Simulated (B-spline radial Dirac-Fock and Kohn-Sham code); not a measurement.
## Compton profile of Es²⁺

System: the Es²⁺ ion in the configuration [Rn] 5f11, inside a Watson sphere of charge -2 and radius 1.6 Å (a model of the Madelung potential; inside it an electron's potential energy is raised by 18.0 eV).

The run's input, task.json:

```json
{"items": [{
  "Z": 99,
  "q": 2,
  "cfg": [[1, 0, 2], [2, 0, 2], [2, 1, 6], [3, 0, 2], [3, 1, 6], [3, 2, 10], [4, 0, 2], [4, 1, 6], [4, 2, 10], [4, 3, 14], [5, 0, 2], [5, 1, 6], [5, 2, 10], [5, 3, 11], [6, 0, 2], [6, 1, 6]],
  "A": 252,
  "rrms": 5.8505,
  "watson": [-2, 1.6],
  "do": ["scatter"],
  "s": [0.0, 0.05, 0.1, 0.15, 0.2, 0.25, 0.3, 0.35, 0.4, 0.45, 0.5, 0.6, 0.7, 0.8, 0.9, 1.0, 1.1, 1.2, 1.4, 1.6, 1.8, 2.0, 2.5, 3.0, 3.5, 4.0, 5.0, 6.0],
  "pz": [0, 0.1, 0.13, 0.18, 0.24, 0.32, 0.42, 0.57, 0.76, 1.0, 1.3, 1.8, 2.4, 3.2, 4.3, 5.7, 7.6, 10.0, 14.0, 18.0, 24.0],
  "hv_scatter": [1000, 5000, 8047.8, 17479.3, 30000, 200000, 500000, 1000000]
}]}
```

Run with: `python xray_run.py task.json out`

These are calculated numbers from a radial finite-basis atomic code; the model is the impulse approximation on configuration-average Dirac-Fock orbitals. pz is in atomic units of momentum; subshell profiles are per electron, for a selection of subshells; open shells are spread over both j values by their weights.

```
  pz  J total  J 3s1/2   J 5d3/2   J 6s1/2   J 6p3/2
0.76    8.858   0.0519     0.124     0.244     0.312
   1    8.144   0.0516     0.123     0.151     0.226
 1.3    7.291   0.0511     0.122    0.0781     0.126
 1.8    6.246   0.0500     0.118    0.0410    0.0377
 2.4    5.359   0.0484     0.104    0.0388    0.0171
 3.2    4.262   0.0456    0.0762    0.0246    0.0156
 4.3    3.046   0.0409    0.0370   0.00737   0.00696
 5.7    2.231   0.0340    0.0113   0.00470   0.00195
 7.6    1.695   0.0246   0.00548   0.00298   0.00161
  10    1.199   0.0148   0.00475  0.000792  0.000710
  14   0.6855  0.00608   0.00138  0.000549  0.000184
  18   0.4304  0.00407  0.000446  0.000224  0.000158
  24   0.2378  0.00387  0.000389  5.86e-05  4.88e-05
```

Q: What is the peak value J(0), and which subshell contributes most to it?

A: J(0) = 9.906. The 6p3/2 subshell gives the largest part, 16 %.

Mean momentum ⟨p⟩ by subshell (a.u.): 1s1/2 129, 2s1/2 45.8, 2p1/2 59.0, 2p3/2 45.1, 3s1/2 22.4, 3p1/2 26.6, 3p3/2 22.4, 3d3/2 26.9, 3d5/2 25.7, 4s1/2 12.0, 4p1/2 13.6, 4p3/2 11.9, 4d3/2 13.4, 4d5/2 12.9, 4f5/2 14.3, 4f7/2 14.0, 5s1/2 6.18, 5p1/2 6.67, 5p3/2 5.85, 5d3/2 6.00, 5d5/2 5.76, 5f5/2 4.66, 5f7/2 4.50, 6s1/2 2.56, 6p1/2 2.60, 6p3/2 2.09.
